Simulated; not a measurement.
Species: Md17+. Configuration: [Hg] 5f4.

Method: non-relativistic Kohn-Sham, LB94 model potential, spin-polarised, spherical densities, point nucleus; open shells are filled with parallel spins first (spin-orbit coupling, left out, can overturn this in heavy ions); relativity is left out, which matters for an element this heavy; computed with a radial shooting solver on a logarithmic mesh with Libxc functionals.

Energy parts (Ry):
| part | energy |
|---|---|
| kinetic | 63976.2736 |
| electron-nucleus | -149510.1549 |
| Hartree | 22631.6235 |
(The LB94 potential has no energy functional, so no total or exchange-correlation energy is given.)

Orbitals (lengths in bohr, moments of r in powers of bohr; r(max) is where P^2 peaks; r(90%) holds 90 % of the orbital's charge):
1s down: occ. 1; eigenvalue (Ry) -9008.723; <r^4> 2.242e-07; r(90%) 0.0266; r(max) 0.009937; <r^2> 0.0002986
1s up: occ. 1; eigenvalue (Ry) -9008.723; <r^4> 2.242e-07; r(90%) 0.0266; r(max) 0.009937; <r^2> 0.0002986
2s down: occ. 1; eigenvalue (Ry) -1615.831; <r^4> 0.00003451; r(90%) 0.0954; r(max) 0.05360; <r^2> 0.004550
2s up: occ. 1; eigenvalue (Ry) -1615.826; <r^4> 0.00003451; r(90%) 0.0954; r(max) 0.05360; <r^2> 0.004550
2p down: occ. 3; eigenvalue (Ry) -1569.771; <r^4> 0.00002125; r(90%) 0.0845; r(max) 0.04142; <r^2> 0.003330
2p up: occ. 3; eigenvalue (Ry) -1569.768; <r^4> 0.00002125; r(90%) 0.0845; r(max) 0.04142; <r^2> 0.003330
3s up: occ. 1; eigenvalue (Ry) -440.3589; <r^4> 0.001074; r(90%) 0.224; r(max) 0.1440; <r^2> 0.02699
3s down: occ. 1; eigenvalue (Ry) -440.3125; <r^4> 0.001074; r(90%) 0.224; r(max) 0.1440; <r^2> 0.02698
3p up: occ. 3; eigenvalue (Ry) -417.1914; <r^4> 0.0009221; r(90%) 0.216; r(max) 0.1346; <r^2> 0.02449
3p down: occ. 3; eigenvalue (Ry) -417.1525; <r^4> 0.0009219; r(90%) 0.216; r(max) 0.1346; <r^2> 0.02449
3d up: occ. 5; eigenvalue (Ry) -373.7194; <r^4> 0.0005763; r(90%) 0.193; r(max) 0.1044; <r^2> 0.01836
3d down: occ. 5; eigenvalue (Ry) -373.6986; <r^4> 0.0005761; r(90%) 0.193; r(max) 0.1044; <r^2> 0.01836
4s up: occ. 1; eigenvalue (Ry) -136.2541; <r^4> 0.01927; r(90%) 0.458; r(max) 0.3104; <r^2> 0.1172
4s down: occ. 1; eigenvalue (Ry) -136.2432; <r^4> 0.01929; r(90%) 0.458; r(max) 0.3105; <r^2> 0.1172
4p up: occ. 3; eigenvalue (Ry) -125.1462; <r^4> 0.01937; r(90%) 0.460; r(max) 0.3062; <r^2> 0.1163
4p down: occ. 3; eigenvalue (Ry) -125.1318; <r^4> 0.01939; r(90%) 0.460; r(max) 0.3063; <r^2> 0.1164
4d up: occ. 5; eigenvalue (Ry) -104.3103; <r^4> 0.01903; r(90%) 0.460; r(max) 0.2924; <r^2> 0.1125
4d down: occ. 5; eigenvalue (Ry) -104.2860; <r^4> 0.01905; r(90%) 0.460; r(max) 0.2925; <r^2> 0.1126
4f up: occ. 7; eigenvalue (Ry) -75.21234; <r^4> 0.01671; r(90%) 0.447; r(max) 0.2425; <r^2> 0.09940
4f down: occ. 7; eigenvalue (Ry) -75.16745; <r^4> 0.01674; r(90%) 0.447; r(max) 0.2426; <r^2> 0.09949
5s up: occ. 1; eigenvalue (Ry) -49.56975; <r^4> 0.2822; r(90%) 0.893; r(max) 0.6166; <r^2> 0.4535
5s down: occ. 1; eigenvalue (Ry) -49.46441; <r^4> 0.2805; r(90%) 0.892; r(max) 0.6159; <r^2> 0.4521
5p up: occ. 3; eigenvalue (Ry) -44.91537; <r^4> 0.3202; r(90%) 0.924; r(max) 0.6292; <r^2> 0.4803
5p down: occ. 3; eigenvalue (Ry) -44.80202; <r^4> 0.3181; r(90%) 0.922; r(max) 0.6285; <r^2> 0.4787
5d up: occ. 5; eigenvalue (Ry) -36.53366; <r^4> 0.4246; r(90%) 0.995; r(max) 0.6571; <r^2> 0.5457
5d down: occ. 5; eigenvalue (Ry) -36.40493; <r^4> 0.4212; r(90%) 0.993; r(max) 0.6561; <r^2> 0.5434
5f up: occ. 4; eigenvalue (Ry) -25.99886; <r^4> 0.7469; r(90%) 1.15; r(max) 0.7162; <r^2> 0.7050
5f down: occ. 0; eigenvalue (Ry) -25.84817; <r^4> 0.7398; r(90%) 1.15; r(max) 0.7142; <r^2> 0.7010
6s up: occ. 1; eigenvalue (Ry) -24.41835; <r^4> 3.032; r(90%) 1.61; r(max) 1.162; <r^2> 1.511
6s down: occ. 1; eigenvalue (Ry) -24.23577; <r^4> 3.053; r(90%) 1.61; r(max) 1.161; <r^2> 1.515

The highest occupied level is 6s down at -329.74 eV. The configuration is held as typed, so some empty levels lie below it. The density falls to 0.001 e/bohr^3 at r = 2.17 bohr. The spin density at the nucleus is -2.196 e/bohr^3 (1s 0.011, 2s 0.031, 3s -1.887, 4s 3.009, 5s -4.021, 6s 0.660). Summed over all electrons, <r^2> = 18.94 bohr^2, which gives a Langevin (diamagnetic) susceptibility term of -15 x 10^-6 cm^3/mol. Spin moment in Bohr magnetons: 4.

Cost: the run behind this needed 0.32 s (wall time) on one thread (processor not recorded).
